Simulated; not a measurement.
Program: an electronic-structure code. Geometries: PBE0-D4/def2-TZVP. ΔE: electronic, gas phase. CCSD(T)/CBS is the MP2 limit (def2-TZVPP, def2-QZVPP) plus CCSD(T) − MP2 in def2-TZVPP, frozen cores. This one scheme is used for every species. Functionals use def2-TZVPP. B3LYP here is the variant with VWN-RPA as its local correlation; programs differ in this. For Ge outer-core shells are correlated without core-valence functions, which leaves a few kJ/mol of doubt a bond. Scalar relativity is left out up to krypton. Each species was taken in one conformer, which may not be the lowest.

`O[SiH2][CH2][GeH2][OH]` + `N[SiH](O)Cl` → `[OH][GeH2][NH][SiH](O)Cl` + `C[SiH2]O`  (ligand exchange at a Ge–C bond)

`O[SiH2][CH2][GeH2][OH]`:

Cartesian coordinates in Å:
```
O -1.303 1.023 -1.420
Si -0.448 -0.366 -1.573
C -0.169 -1.157 0.106
Ge 0.745 0.024 1.342
O 0.031 1.640 0.974
H -1.003 1.567 -0.676
H -1.231 -1.267 -2.455
H 0.894 -0.144 -2.187
H 0.432 -2.065 -0.007
H -1.129 -1.445 0.544
H 0.480 -0.282 2.830
H 2.262 0.105 1.080
H 0.440 2.369 1.442
```

`N[SiH](O)Cl`:

```xyz
8

N     1.093   -0.498    0.120
Si   -0.415    0.271    0.277
O    -0.866    0.976   -1.123
Cl   -1.699   -1.228    0.858
H     1.300   -1.333    0.641
H     1.922    0.017   -0.125
H    -0.524    1.358    1.268
H    -0.811    0.436   -1.915
```

`[OH][GeH2][NH][SiH](O)Cl`:

Z-matrix (Å, degrees):
```
Ge
N 1 1.821
O 1 1.799 2 103.7
H 1 1.536 2 108.9 3 -117.9
H 1 1.537 2 112.9 3 115.5
Si 2 1.714 1 124.4 3 -43.7
H 2 1.009 1 114.8 3 115.8
H 3 0.960 1 113.5 2 160.0
O 6 1.624 2 108.4 1 8.7
Cl 6 2.061 2 107.2 1 131.7
H 6 1.473 2 115.2 1 -111.3
H 9 0.970 6 114.6 2 33.5
```

`C[SiH2]O`:

Z-matrix (Å, degrees):
```
C
Si 1 1.863
H 1 1.093 2 111.0
H 1 1.094 2 110.2 3 119.8
H 1 1.093 2 111.5 3 -120.7
O 2 1.652 1 112.6 3 57.7
H 2 1.492 1 108.9 3 -179.5
H 2 1.483 1 110.6 3 -59.4
H 6 0.957 2 117.7 1 68.6
```

```tsv
level	ΔE (kJ/mol)	difference from CCSD(T)/CBS
PBE-D4	-16.3	1.9
PBE0-D4	-16.7	1.5
B3LYP-D4	-21.3	-3.1
ωB97X-V	-20.4	-2.2
B2PLYP	-21.8	-3.6
PBE	-16.0	2.2
B3LYP	-21.0	-2.8
CCSD/def2-TZVPP	-21.0	-2.8
HF/def2-QZVPP	-28.7	-10.5
MP2/CBS(def2)	-17.5	0.7
CCSD(T)/CBS	-18.2	0
```

Largest T1 diagnostic among the species: 0.011.

In def2-TZVPP, CCSD(T) changes the Hartree–Fock value by +7.2 kJ/mol (the triples alone add +0.1 kJ/mol) and MP2 changes it by +7.8 kJ/mol.

CCSD(T)/CBS has its own doubt, a few kJ/mol and more with outer-core shells, so smaller differences from it don't rank the levels.

Wall-clock times of runs on species here (8 to 13 atoms): PBE0-D4/def2-TZVPP single point (4 runs), 2.4 to 4.1 s each on 2 threads, plus one NVIDIA H100 GPU for 2 of the runs; B3LYP-D4/def2-TZVPP single point (4 runs), 3.1 to 6.5 s each on 2 threads, plus one NVIDIA H100 GPU for 2 of the runs; wB97X-V/def2-TZVPP single point (4 runs), 3.3 to 11 s each on 2 threads, plus one NVIDIA H100 GPU for 2 of the runs; CCSD(T)/def2-QZVPP single point, 12 s on one NVIDIA H100 GPU, with 2 threads; CCSD(T)/def2-TZVPP single point (4 runs), 4.8 to 99 s each on 2 threads, plus one NVIDIA H100 GPU for 2 of the runs; PBE0-D4/def2-TZVP vibrational analysis (2 runs), 2.1 to 2.2 min each on 2 threads. The processor was AMD EPYC 7R13 (where recorded). Some hosts and some GPUs were shared, and the program was a development build.
